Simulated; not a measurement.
Bk+, configuration [Rn] 5f8.5 7s1.5 (fractional occupations, a model configuration). Method: scalar-relativistic Kohn-Sham, PBE, spin-polarised, spherical densities, finite nucleus; open shells are filled with parallel spins first (spin-orbit coupling, left out, can overturn this in heavy ions); Fermi nuclear charge, rms radius 5.82 fm (estimated from 0.836 A^(1/3) + 0.57 fm); computed with a radial shooting solver on a logarithmic mesh with Libxc functionals.

Radial electron density D(r) = 4 pi r^2 rho(r):

| r (bohr) | D(r) (e/bohr) | spin D(r) |
|---|---|---|
| 0.0005166 | 12.51 | 0.000154 |
| 0.0006062 | 15.48 | 0.000190 |
| 0.0007114 | 19.06 | 0.000233 |
| 0.0008348 | 23.38 | 0.000283 |
| 0.0009719 | 28.27 | 0.000340 |
| 0.001141 | 34.33 | 0.000409 |
| 0.001338 | 41.43 | 0.000488 |
| 0.001571 | 49.65 | 0.000576 |
| 0.001843 | 59.01 | 0.000671 |
| 0.002163 | 69.46 | 0.000772 |
| 0.002538 | 80.84 | 0.000872 |
| 0.002955 | 92.27 | 0.000959 |
| 0.003468 | 104.5 | 0.00103 |
| 0.004069 | 116.3 | 0.00108 |
| 0.004775 | 126.9 | 0.00107 |
| 0.005604 | 135.4 | 0.00100 |
| 0.006576 | 140.9 | 0.000857 |
| 0.007717 | 142.7 | 0.000631 |
| 0.008984 | 141.0 | 0.000354 |
| 0.01054 | 136.1 | 0.0000279 |
| 0.01237 | 130.0 | -0.000273 |
| 0.01452 | 125.2 | -0.000470 |
| 0.01704 | 125.0 | -0.000487 |
| 0.01999 | 132.0 | -0.000301 |
| 0.02346 | 146.6 | 0.00000485 |
| 0.02732 | 165.1 | 0.000201 |
| 0.03206 | 183.5 | 0.0000128 |
| 0.03762 | 193.4 | -0.000693 |
| 0.04415 | 189.9 | -0.00123 |
| 0.0518 | 175.0 | 0.000909 |
| 0.06079 | 158.8 | 0.0115 |
| 0.07134 | 153.8 | 0.0412 |
| 0.08305 | 164.2 | 0.102 |
| 0.09746 | 182.0 | 0.222 |
| 0.1144 | 187.8 | 0.420 |
| 0.1342 | 170.0 | 0.704 |
| 0.1575 | 138.9 | 1.04 |
| 0.1848 | 119.6 | 1.33 |
| 0.2169 | 124.5 | 1.43 |
| 0.2525 | 137.4 | 1.22 |
| 0.2963 | 133.8 | 0.706 |
| 0.3477 | 105.8 | 0.158 |
| 0.4081 | 71.87 | 0.00699 |
| 0.4789 | 52.06 | 0.613 |
| 0.562 | 47.25 | 1.99 |
| 0.6595 | 45.19 | 3.70 |
| 0.7678 | 38.83 | 5.01 |
| 0.901 | 29.48 | 5.55 |
| 1.057 | 21.68 | 5.13 |
| 1.241 | 16.36 | 4.05 |
| 1.456 | 12.18 | 2.75 |
| 1.709 | 8.315 | 1.64 |
| 2.005 | 5.040 | 0.908 |
| 2.334 | 2.876 | 0.536 |
| 2.739 | 1.581 | 0.354 |
| 3.215 | 0.9353 | 0.256 |
| 3.772 | 0.5771 | 0.174 |
| 4.427 | 0.3280 | 0.0987 |
| 5.195 | 0.1553 | 0.0439 |
| 6.097 | 0.05765 | 0.0148 |
| 7.097 | 0.01702 | 0.00383 |
| 8.329 | 0.003329 | 0.000613 |
| 9.774 | 0.0004346 | 0.0000582 |

D(r) has 4 maxima, at r = 0.00766, 0.0392, 0.111, 0.269 bohr, and minima at 0.0159, 0.0691, 0.192 bohr, inside which lie 1.82, 10.76, 30.15 electrons.

Run time: the run behind this needed 0.47 s on one thread (processor not recorded).
